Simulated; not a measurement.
Results of a calculation; reference values are marked as such.
Ne I, 10 electrons, occupied as [He] 2p6 3d2 (not the ground configuration). Code: a radial shooting solver on a logarithmic mesh with Libxc functionals. Model: Dirac Kohn-Sham, BLYP, spin-unpolarised, spherical densities, point nucleus; open shells are shared between the two j in proportion to 2j + 1.

Radial electron density D(r) = 4 pi r^2 rho(r):

| r (bohr) | D(r) (e/bohr) |
|---|---|
| 0.01113 | 0.7454 |
| 0.01275 | 0.9465 |
| 0.01449 | 1.180 |
| 0.01661 | 1.484 |
| 0.01902 | 1.854 |
| 0.02162 | 2.273 |
| 0.02477 | 2.800 |
| 0.02815 | 3.379 |
| 0.03226 | 4.086 |
| 0.03696 | 4.883 |
| 0.042 | 5.706 |
| 0.04812 | 6.635 |
| 0.05513 | 7.585 |
| 0.06266 | 8.454 |
| 0.07179 | 9.291 |
| 0.08225 | 9.967 |
| 0.09348 | 10.39 |
| 0.1071 | 10.56 |
| 0.1227 | 10.39 |
| 0.1395 | 9.940 |
| 0.1598 | 9.190 |
| 0.183 | 8.268 |
| 0.208 | 7.373 |
| 0.2383 | 6.543 |
| 0.2731 | 5.970 |
| 0.3104 | 5.732 |
| 0.3556 | 5.791 |
| 0.4041 | 6.059 |
| 0.463 | 6.421 |
| 0.5304 | 6.686 |
| 0.6029 | 6.711 |
| 0.6907 | 6.413 |
| 0.7913 | 5.772 |
| 0.8994 | 4.918 |
| 1.03 | 3.864 |
| 1.181 | 2.803 |
| 1.342 | 1.918 |
| 1.537 | 1.179 |
| 1.761 | 0.6739 |
| 2.002 | 0.3917 |
| 2.293 | 0.2461 |
| 2.627 | 0.2020 |
| 2.986 | 0.2117 |
| 3.421 | 0.2476 |
| 3.919 | 0.2875 |
| 4.455 | 0.3141 |
| 5.104 | 0.3208 |
| 5.801 | 0.3030 |
| 6.646 | 0.2608 |
| 7.614 | 0.2030 |
| 8.653 | 0.1451 |
| 9.914 | 0.09040 |
| 11.36 | 0.04950 |
| 12.91 | 0.02472 |
| 14.79 | 0.01020 |
| 16.94 | 0.003557 |
| 19.26 | 0.001113 |
| 22.06 | 0.0002645 |

D(r) has 3 maxima, at r = 0.107, 0.575, 4.94 bohr, and minima at 0.323, 2.69 bohr, inside which lie 2.33, 8.12 electrons.

The run behind this needed 0.06 s (wall time) on one thread (processor not recorded).
